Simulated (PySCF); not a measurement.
Isomers of C6H13PS, one conformer each; single-point electronic energies without zero-point terms and without any empirical dispersion term.

All values: PBE0/pcSseg-1 (PySCF, non-relativistic), each on one gas-phase PBE0-D3(BJ)/def2-SVP geometry that isn't relaxed in the solvent. The solvent is an IEF-PCM continuum (van der Waals radii × 1.2). Only the electrostatic response of the medium enters.

| isomer | relative energy, gas (kJ/mol) | dipole (D) |
| --- | --- | --- |
| `C[C@@H]1CCCC[P@H]1=S` | 0.0 | 5.14 |
| `C(P(C)C(C)=C)SC` | 184.6 | 2.33 |
| `C1(PCSC)CCC1` | 202.8 | 0.78 |

How do the relative energies look in acetonitrile (ε = 35.69)?

```csv
isomer,"relative energy, solvent (kJ/mol)",E(solvent) − E(gas) (kJ/mol),dipole in solvent (D)
`C[C@@H]1CCCC[P@H]1=S`,0.0,-35.2,7.31
`C(P(C)C(C)=C)SC`,196.4,-23.4,3.37
`C1(PCSC)CCC1`,221.0,-17.0,1.30
```

The order is unchanged. Conformers: `[CH3:1][C@@H:2]1[CH2:3][CH2:4][CH2:5][CH2:6][P@H:7]1=[S:8]` with C1–C2–C3–C4 177°, C2–C3–C4–C5 63°, C3–C4–C5–C6 -61°, C4–C5–C6–P7 56°; `[CH2:1]=[C:2]([CH3:3])[P:4]([CH3:5])[CH2:6][S:7][CH3:8]` with C1–C2–P4–C5 118°, C2–P4–C6–S7 176°, P4–C6–S7–C8 -171°; `[CH3:1][S:2][CH2:3][PH:4][CH:5]1[CH2:6][CH2:7][CH2:8]1` with C1–S2–C3–P4 70°, S2–C3–P4–C5 73°, C3–P4–C5–C6 58°, P4–C5–C6–C7 141°, C5–C6–C7–C8 -18°, C6–C7–C8–C5 18°, P4–C5–C8–C7 -145°. `C[C@@H]1CCCC[P@H]1=S` gains most from the continuum, and it has the largest gas-phase dipole. The gains span 18.2 kJ/mol, the gas-phase energies 202.8 kJ/mol.

Run times: 6 timed runs behind this (PBE0/pcSseg-1 NMR shielding; inputs of 21 atoms) took 32 to 53 s of wall time each (median 41 s), on one thread of Arm Neoverse V1 or Arm Neoverse V2. The hosts were shared, so the times are rough.
